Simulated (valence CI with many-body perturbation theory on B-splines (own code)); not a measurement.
# Ladder of approximations for Sg³³⁺

Calculated by relativistic CI+MBPT: five valence electrons over a frozen Dirac-Fock core [Xe] 4f14, a basis of 7 s, 7 p, 8 d, 6 f, 4 g, 1 h functions for each j, with the one-electron correlation potential Σ1, the two-electron term Σ2, the three-electron term Σ3, Breit, model QED; selected CI, second order for the rest (own B-spline code, finite nucleus).

No measured spectrum was set against this ion. As an estimate, large intervals hold to a few tenths of a per cent, small ones and those within an open d or f shell to about a per cent. The list stops below the first excitations out of the core. Only levels of the ground parity were solved; by the run's estimate the other parity begins above the list, which can be wrong where configurations are misplaced.

Each rung adds one term. CI alone is the Dirac-Coulomb CI over the frozen core; QED comes last and gives the full result, which names the levels. Energies are above (5d3/2^4 5d5/2) J=5/2 on the same rung, in cm⁻¹.

Levels are named by their leading jj configuration (3d3/2^4 stands for four electrons in 3d with j = 3/2), which in mixed levels can hold well under half, so a name can repeat and another be missing. Letters in brackets count levels of one name in rising energy.

```csv
Level,CI alone,+ Σ1,+ Σ2,+ Σ3,+ Breit,Full
(5d3/2^3 5d5/2^2) J=5/2 [a],188487,190361,191986,192506,189589,190082
(5d3/2^3 5d5/2^2) J=7/2 [a],217937,219813,219994,219896,216793,217282
(5d3/2^3 5d5/2^2) J=3/2 [a],220263,222135,223469,223217,220386,220877
(5d3/2^3 5d5/2^2) J=11/2,226510,228406,227208,227211,223748,224238
(5d3/2^3 5d5/2^2) J=9/2,236477,238382,237392,237113,233828,234321
(5d3/2^3 5d5/2^2) J=5/2 [b],243416,245330,245283,244756,241662,242157
(5d3/2^3 5d5/2^2) J=1/2,251543,253494,254007,253240,250272,250777
(5d3/2^3 5d5/2^2) J=7/2 [b],254503,256410,255421,254553,251399,251891
(5d3/2^3 5d5/2^2) J=3/2 [b],293454,295419,296532,295140,292246,292755
(5d3/2^2 5d5/2^3) J=5/2 [a],402430,406143,409455,409678,403838,404816
(5d3/2^2 5d5/2^3) J=7/2 [a],425798,429552,431214,431054,424992,425976
(5d3/2^2 5d5/2^3) J=11/2,431963,435734,435984,436014,429600,430584
(5d3/2^2 5d5/2^3) J=9/2 [a],434262,438023,438908,438676,432442,433424
(5d3/2^2 5d5/2^3) J=1/2 [a],440261,444026,446291,445705,439854,440837
(5d3/2^2 5d5/2^3) J=13/2,448469,452261,451336,451081,444374,445356
(5d3/2^2 5d5/2^3) J=3/2 [a],444541,448288,452455,451779,445909,446891
(5d3/2^2 5d5/2^3) J=5/2 [b],448637,452401,454198,453519,447490,448475
(5d3/2^2 5d5/2^3) J=9/2 [b],464066,467831,469837,469099,462915,463900
(5d3/2^2 5d5/2^3) J=7/2 [b],469849,473635,474138,473079,466835,467821
(5d3/2^2 5d5/2^3) J=5/2 [c],470004,473767,476362,475289,469395,470380
(5d3/2^2 5d5/2^3) J=3/2 [b],472917,476668,477721,476116,470096,471072
(5d3/2^2 5d5/2^3) J=1/2 [b],485171,488931,491503,489791,483909,484892
(5d3/2^2 5d5/2^3) J=7/2 [c],489009,492791,494537,493070,486940,487927
(5d3/2^2 5d5/2^3) J=9/2 [c],510138,513940,513924,512355,506160,507148
(5d3/2^2 5d5/2^3) J=3/2 [c],540553,544345,544335,541922,536070,537053
(5d3/2^2 5d5/2^3) J=5/2 [d],551137,554958,555859,553406,547479,548474
(5d3/2 5d5/2^4) J=5/2 [a],642850,648440,654542,653780,644906,646380
(5d3/2 5d5/2^4) J=7/2 [a],666714,672347,677147,676122,667035,668516
(5d3/2 5d5/2^4) J=3/2 [a],670725,676342,682181,680990,672122,673597
(5d3/2 5d5/2^4) J=11/2,675606,681258,684564,683735,674283,675760
(5d3/2 5d5/2^4) J=9/2,688683,694322,697476,696098,686873,688352
```

**Question.** How does the ionisation energy move along the ladder, and which term matters most?

**Answer.** CI alone 1070.6, + Σ1 1072.9, + Σ2 1075.3, + Σ3 1075.3, + Breit 1074.9, + QED 1074.9 eV. The largest step is Σ2, 2.5 eV, with Σ1 about as large (2.3). NIST lists 1073 ± 5 eV (theoretical).

Run time: the run behind this needed 5.3 min on one thread of Arm Neoverse V1. The host was shared, so the time is rough.
